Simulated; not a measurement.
Values are calculated unless marked as measured or tabulated.
Task: The table gives one normalised radial function P(r) = r R(r) (large component) of Es in [Xe] 4f14 5d10 5f11.5 6s1.5 6p6 7s2 (r in bohr). Level of theory: Dirac Kohn-Sham, SOGGA, spin-unpolarised, spherical densities, finite nucleus; open shells fill j = l - 1/2 first; Fermi nuclear charge, rms radius 5.85 fm (estimated from 0.836 A^(1/3) + 0.57 fm) (a radial shooting solver on a logarithmic mesh with Libxc functionals).

r	P
0.001843	0.0046
0.002979	0.0107
0.004814	0.0237
0.007842	0.0502
0.01267	0.0947
0.02048	0.1482
0.0331	0.1576
0.05392	0.0244
0.08714	-0.1980
0.1408	-0.1036
0.2294	0.2988
0.3708	-0.0442
0.5992	-0.4371
0.9683	0.4088
1.577	0.8865
2.549	0.4426
4.12	0.0798
6.711	0.0035
10.85	0.0000

Which n and l does it have? It may be an empty orbital.

Result: n = 6, l = 1: the number of nodes gives n - l - 1 = 4, the rise at small r points to l (this Dirac orbital starts outside the nucleus as r^gamma with gamma = sqrt((l + 1)^2 - (Z/c)^2) = 1.86; the j = 3/2 orbital of l + 1 starts with the same power, but with a smaller coefficient, and then steepens), and the extent must fit the shell. The curve is that of 6p3/2; the two j differ most near the nucleus, where j = l - 1/2 has the larger amplitude, and in heavy atoms j = l - 1/2 is also the more compact. 6p3/2: eigenvalue -21.515 eV, 4 radial nodes at r = 0.0568, 0.159, 0.360, 0.803 bohr, <r> = 1.72 bohr, 90 % of the charge inside 2.51 bohr.

Run time: the calculation behind this needed 0.29 s on one thread (processor not recorded).
